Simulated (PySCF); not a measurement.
Isomers of C5H3F3O. Theory: TDDFT CAM-B3LYP/def2-SVPD, vertical, gas phase, core orbitals frozen in the response in PySCF. Geometries: GFN2-xTB; one conformer of each isolated species. Triplets are in the Tamm–Dancoff approximation.

A. `C=CC(=O)C(F)=C(F)F`
B. `CC(=O)C#CC(F)(F)F`
C. `O=c1cc1CC(F)(F)F`
D. `CC#CC(=O)C(F)(F)F`

Lowest singlet levels (six at most, fewer where fewer were computed) with oscillator strengths:

1. 4.58 eV (f 0.001); 5.66 eV (f 0.000); 6.60 eV (f 0.001); 6.82 eV (f 0.084); 7.71 eV (f 0.000); 7.75 eV (f 0.029); T1 4.14 eV
2. 4.07 eV (f 0.000); 4.60 eV (f 0.000); 5.54 eV (f 0.168); 6.87 eV (f 0.000); 7.90 eV (f 0.041); 7.99 eV (f 0.005); T1 3.48 eV
3. 4.01 eV (f 0.000); 5.24 eV (f 0.000); 5.98 eV (f 0.080); 6.81 eV (f 0.000); 7.29 eV (f 0.008); 7.96 eV (f 0.047); T1 3.45 eV
4. 3.66 eV (f 0.000); 5.21 eV (f 0.251); 5.63 eV (f 0.233); 6.98 eV (f 0.007); 7.05 eV (f 0.001); 7.28 eV (f 0.001); T1 3.21 eV

Task: Which spectrum belongs to which structure?

Result: 1 = C, 2 = D, 3 = B, 4 = A.
- A: S1 at 3.66 eV, HOMO-1→LUMO (97%); Löwdin shares by element: HOMO carbon 53% or more, fluorine 14% or more, oxygen 11% (atoms not listed hold the other 22%); LUMO carbon 50% or more, oxygen 19% (atoms not listed hold the other 31%); HOMO -9.45 and LUMO -1.57 eV; point group Cs, 1 of its 6 listed states under f = 0.0005.
- B: S1 at 4.01 eV, HOMO→LUMO (95%); Löwdin shares by element: HOMO oxygen 67%, carbon 29% or more; LUMO carbon 59% or more, oxygen 25% (atoms not listed hold the other 17%); HOMO -10.04 and LUMO -1.42 eV; point group Cs, 3 of its 6 listed states under f = 0.0005.
- C: S1 at 4.58 eV, HOMO→LUMO (98%); Löwdin shares by element: HOMO oxygen 52%, carbon 40% or more; LUMO carbon 78% or more, hydrogen 8% or more; HOMO -8.67 and LUMO -0.14 eV; point group Cs, 2 of its 6 listed states under f = 0.0005.
- D: S1 at 4.07 eV, HOMO-2→LUMO (64%), HOMO→LUMO (32%); Löwdin shares by element: HOMO carbon 72% or more, oxygen 17%; LUMO carbon 56% or more, oxygen 29% (atoms not listed hold the other 15%); HOMO -10.16 and LUMO -1.47 eV.
B and D have S1 within 0.06 eV of each other; their strongest listed levels stand at 5.98 eV (f 0.080) and 5.54 eV (f 0.168).

Cost: 4 timed runs behind this (TDDFT CAM-B3LYP/def2-SVPD; inputs of 12 atoms) took 50 s to 3 min of wall time each, on one thread of Arm Neoverse V2 or Intel Xeon at 2.5 GHz (where recorded). Some hosts were shared with other jobs.
